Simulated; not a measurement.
Reactions of `BN[SiH2]C`.

Program: an electronic-structure code. Geometries: PBE0-D4/def2-TZVP. ΔE: electronic, gas phase. CCSD(T)/CBS is the MP2 limit (def2-TZVPP, def2-QZVPP) plus CCSD(T) − MP2 in def2-TZVPP, frozen cores. This one scheme is used for every species. Functionals use def2-TZVPP. For Ga, Ge, Se outer-core shells are correlated without core-valence functions, which leaves a few kJ/mol of doubt a bond. Scalar relativity is left out up to krypton. One conformer a species, not always the lowest.

```json
{"reaction": "`BN[SiH2]C` + `[SiH3][AlH][GeH3]` → `[BH2][AlH][SiH3]` + `C[SiH2][NH][GeH3]`", "PBE0-D4 (eV)": "2.05"}
{"reaction": "`BN[SiH2]C` + `CC[SiH2]S` → `CC[SiH2]SC` + `BN[SiH3]`", "PBE0-D4 (eV)": "0.61"}
{"reaction": "`BN[SiH2]C` + `CC=N` → `C[SiH2]C=N` + `BNC`", "PBE0-D4 (eV)": "1.07"}
{"reaction": "`BN[SiH2]C` + `CNC` → `C[SiH2]N(C)C` + `BN`", "PBE0-D4 (eV)": "-0.07"}
{"reaction": "`BN[SiH2]C` + `[SiH3][GaH][Cl]` → `BN[SiH2]Cl` + `[CH3][GaH][SiH3]`", "PBE0-D4 (eV)": "0.46"}
{"reaction": "`BN[SiH2]C` + `CCSC(C)C` → `CBN[SiH2]C` + `CCSCC`", "PBE0-D4 (eV)": "-0.48"}
{"reaction": "`BN[SiH2]C` + `CCl` → `BCCl` + `C[SiH2]N`", "PBE0-D4 (eV)": "1.47"}
{"reaction": "`BN[SiH2]C` + `F[SiH]([SiH3])[SiH3]` → `C[SiH2][SiH](F)[SiH3]` + `BN[SiH3]`", "PBE0-D4 (eV)": "0.07"}
{"reaction": "`BN[SiH2]C` + `CN[SiH2][SiH3]` → `BN(C)[SiH2][SiH3]` + `C[SiH2]N`", "PBE0-D4 (eV)": "-0.08"}
{"reaction": "`BN[SiH2]C` + `O=C[SeH]` → `B[Se]C=O` + `C[SiH2]N`", "PBE0-D4 (eV)": "0.52"}
```

Problem. Give the CCSD(T)/CBS values in the same order. (Best estimate.)

Solution. The program gave: 1.98, 0.61, 1.12, -0.04, 0.42, -0.42, 1.48, 0.07, -0.11, 0.49 eV.

Largest T1 diagnostic: 0.016, for `B[Se]C=O`.

Wall times of runs on species here (5 to 18 atoms): PBE0-D4/def2-TZVPP single point (28 runs), 0.65 to 13 s each on 2 to 4 threads, plus one NVIDIA H100 GPU for 4 of the runs; PBE0-D4/def2-TZVP vibrational analysis (25 runs), 9 s to 7.1 min each on 2 to 4 threads, plus one NVIDIA H100 GPU for one of the runs. They ran on various AMD EPYC, Arm Neoverse and Intel Xeon processors (where recorded). Some hosts and some GPUs were shared, and the program was a development build.
